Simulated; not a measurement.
Reactions of AlH5OSSi, SMILES `O[SiH]([AlH2])S`.

Calculated with an electronic-structure code (gas phase, PBE0-D4/def2-TZVP geometries, no zero-point term in ΔE). CCSD(T)/CBS adds triple-zeta CCSD(T) − MP2 to the extrapolated MP2 energy (def2 sets, frozen cores). This one scheme is used for every species. Double bonds are as drawn, so ΔE can hold a change between cis and trans. DFT in def2-TZVPP. def2 core potentials past Kr. For Sn outer-core shells are correlated without core-valence functions, which leaves a few kJ/mol of doubt a bond. Each species was taken in one conformer, which may not be the lowest. Close contacts that the SMILES don't draw, and that count in the energies: S···Al 2.49 Å in `O[SiH]([AlH2])S`; S···Al 2.53 Å in `F[SiH]([AlH2])S`; S···B 2.13 Å in `CB[SiH](O)S`.

```json
{"reaction": "`O[SiH]([AlH2])S` + `[AlH2][S][SiH3]` → `[AlH2][S][AlH2]` + `O[SiH]([SiH3])S`", "CCSD(T)/CBS(def2) (kJ/mol)": "-57"}
{"reaction": "`O[SiH]([AlH2])S` + `COC` → `C[SiH](O)S` + `C[O][AlH2]`", "CCSD(T)/CBS(def2) (kJ/mol)": "-230"}
{"reaction": "`O[SiH]([AlH2])S` + `C[O][Sn]([F])([F])[F]` → `F[SiH]([AlH2])S` + `C[O][Sn]([OH])([F])[F]`", "CCSD(T)/CBS(def2) (kJ/mol)": "?"}
{"reaction": "`O[SiH]([AlH2])S` + `NCN[SiH2]N` → `N[SiH2]N[CH2][AlH2]` + `N[SiH](O)S`", "CCSD(T)/CBS(def2) (kJ/mol)": "?"}
{"reaction": "`O[SiH]([AlH2])S` + HCl → `O[SiH](S)Cl` + `[AlH3]`", "CCSD(T)/CBS(def2) (kJ/mol)": "-101"}
{"reaction": "`O[SiH]([AlH2])S` + `N/C=[CH]/[SnH3]` → `[AlH2]/[CH]=[CH]/[SnH3]` + `N[SiH](O)S`", "CCSD(T)/CBS(def2) (kJ/mol)": "-107"}
{"reaction": "`O[SiH]([AlH2])S` + CH₃SH → `C[S][AlH2]` + `O[SiH2]S`", "CCSD(T)/CBS(def2) (kJ/mol)": "?"}
{"reaction": "`O[SiH]([AlH2])S` + `C=C[SiH2]S` → `C=C[SiH2][S][AlH2]` + `O[SiH2]S`", "CCSD(T)/CBS(def2) (kJ/mol)": "-128"}
{"reaction": "`O[SiH]([AlH2])S` + H₂O → `[OH][AlH2]` + `O[SiH2]S`", "CCSD(T)/CBS(def2) (kJ/mol)": "-138"}
{"reaction": "`O[SiH]([AlH2])S` + `CB[SiH]([SiH3])Cl` → `[AlH2][SiH]([SiH3])Cl` + `CB[SiH](O)S`", "CCSD(T)/CBS(def2) (kJ/mol)": "14"}
```

(1) Fill in the missing values. (Estimate.)

Largest T1 diagnostic: 0.015, for `C[O][Sn]([F])([F])[F]`.

Results:

(1) The program gave: `O[SiH]([AlH2])S` + `C[O][Sn]([F])([F])[F]` → `F[SiH]([AlH2])S` + `C[O][Sn]([OH])([F])[F]`: -15.9 kJ/mol; `O[SiH]([AlH2])S` + `NCN[SiH2]N` → `N[SiH2]N[CH2][AlH2]` + `N[SiH](O)S`: -101.5 kJ/mol; `O[SiH]([AlH2])S` + CH₃SH → `C[S][AlH2]` + `O[SiH2]S`: -115.1 kJ/mol.

Wall times of runs on species here (2 to 14 atoms): PBE0-D4/def2-TZVPP single point (28 runs), 0.2 to 6.5 s each on 2 to 4 threads; PBE0-D4/def2-TZVP relaxation (28 runs), 0.65 s to 3.1 min each on 2 to 4 threads, plus one NVIDIA H100 GPU for one of the runs; CCSD(T)/def2-TZVPP single point (28 runs), 0.25 s to 8.1 min each on 2 to 4 threads, plus one NVIDIA H100 GPU for 2 of the runs; PBE0-D4/def2-TZVP vibrational analysis (21 runs), 0.8 s to 4.3 min each on 2 to 4 threads, plus one NVIDIA H100 GPU for one of the runs. They ran on various AMD EPYC, Arm Neoverse and Intel Xeon processors (where recorded). Some hosts and some GPUs were shared, so the times are rough. The program was a development build.
